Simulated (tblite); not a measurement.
Species: C8H17Al.
Numbering: `[CH3:1][CH2:2]/[C:3]([AlH2:4])=[CH:5]/[C:6]([CH3:7])([CH3:8])[CH3:9]` (hydrogens: H10, H11, H12 on C1; H13, H14 on C2; H15, H16 on Al4; H17 on C5; H18, H19, H20 on C7; H21, H22, H23 on C8; H24, H25, H26 on C9)

Geometry (GFN2-xTB, Å), atoms numbered from 1 in this order:
```
atom  x, y, z in Å
C1     3.3711    0.2640    0.7815
C2     2.4427    0.3980   -0.4172
C3     1.0173    0.1191    0.0350
Al4    0.8408   -0.3494    1.9624
C5     0.0303    0.2006   -0.8644
C6    -1.4281   -0.0457   -0.5785
C7    -2.2236    1.2067   -0.9708
C8    -1.8982   -1.2339   -1.4289
C9    -1.6711   -0.3547    0.8948
H10    4.4101    0.4682    0.5287
H11    3.3013   -0.7499    1.1904
H12    3.0591    0.9608    1.5673
H13    2.7395   -0.3066   -1.1991
H14    2.5195    1.4044   -0.8379
H15    0.6750    0.7219    3.0809
H16    1.0368   -1.8049    2.4845
H17    0.2326    0.4592   -1.9028
H18   -1.9095    2.0545   -0.3660
H19   -3.2895    1.0467   -0.8211
H20   -2.0580    1.4506   -2.0178
H21   -2.9563   -1.4289   -1.2655
H22   -1.7468   -1.0290   -2.4862
H23   -1.3341   -2.1265   -1.1672
H24   -2.7289   -0.5287    1.0843
H25   -1.3377    0.4772    1.5270
H26   -1.1151   -1.2511    1.2000
```

Computed values, GFN2-xTB/tblite, gas phase, harmonic and unscaled. This tight-binding method is rough: wavenumbers can miss measured ones by several per cent, in bad cases by 10 to 20. Modes of hydrogen on aluminium can be 10 to 20 % off. One conformer, not necessarily the lowest. The optimisation stopped once no atom felt more than 0.01 eV/Å.

Lowest wavenumbers of the output (negative numbers stand for imaginary wavenumbers):
```
mode    cm-1
  1     -30.6
  2      29.1
  3     104.7
  4     141.2
  5     143.0
  6     173.1
  7     203.5
  8     204.9
  9     238.7
 10     281.2
 11     282.3
 12     301.2
 13     319.4
 14     341.9
 15     380.3
```

Is this structure a minimum?

Not by this Hessian. 1 mode is imaginary beyond 20i (31i cm⁻¹), so at this level the point lies at or near a first-order saddle. The curvature is small, so loose convergence or finite differences may be the whole cause.

Which atoms move in the imaginary mode?

31i: C1 (methyl carbon) 32 %, H12 (methyl hydrogen) 12 %, H11 (methyl hydrogen) 12 %, C2 (allylic carbon) 11 %. These are shares of the mass-weighted motion.

What is the remedy?

Step along that mode in both directions, optimise again with tighter thresholds and repeat the frequencies. The zero-point energy of this point (136.9 kcal/mol) counts the 71 real modes alone, and thermal corrections from it aren't those of a minimum.

Timing: the GFN2-xTB harmonic vibrations run behind this (26 atoms in its input) needed 2.5 s on one thread of Arm Neoverse N1, with a peak memory of 0.19 GiB. The host was shared with other jobs.
